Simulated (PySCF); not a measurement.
C3H5, doublet (typed; the unrestricted solution is spin-contaminated), geometry from GFN2-xTB.

PySCF was given this input:
```python
from pyscf import gto, scf

mol = gto.M(
    atom='''
C     1.21930413   -0.01255927   -0.15192021
C    -0.05035630    0.42088717    0.13622292
H     1.39641854   -1.02027681   -0.48494024
H     2.07179450    0.63423331   -0.05547914
H    -0.17289208    1.44506354    0.46770440
C    -1.17491144   -0.35848292    0.03182994
H    -2.15056839    0.02417330    0.26857681
H    -1.10897088   -1.38226320   -0.29265777
''',
    basis='6-31g*',
    spin=1,
    verbose=4,
    symmetry=True,
)

mf = scf.UHF(mol)
mf.kernel()
mf.analyze()
```

Q: What does this run give for the nuclear repulsion energy, dipole moment, total energy, number of basis functions?

A: 
```yaml
nuclear_repulsion_energy: 65.4960 Eh
dipole_moment: 0.04 D
total_energy: -116.4670 Eh
number_of_basis_functions: 52
```

These values belong to the state on which the SCF converged, which isn't shown to be the lowest.
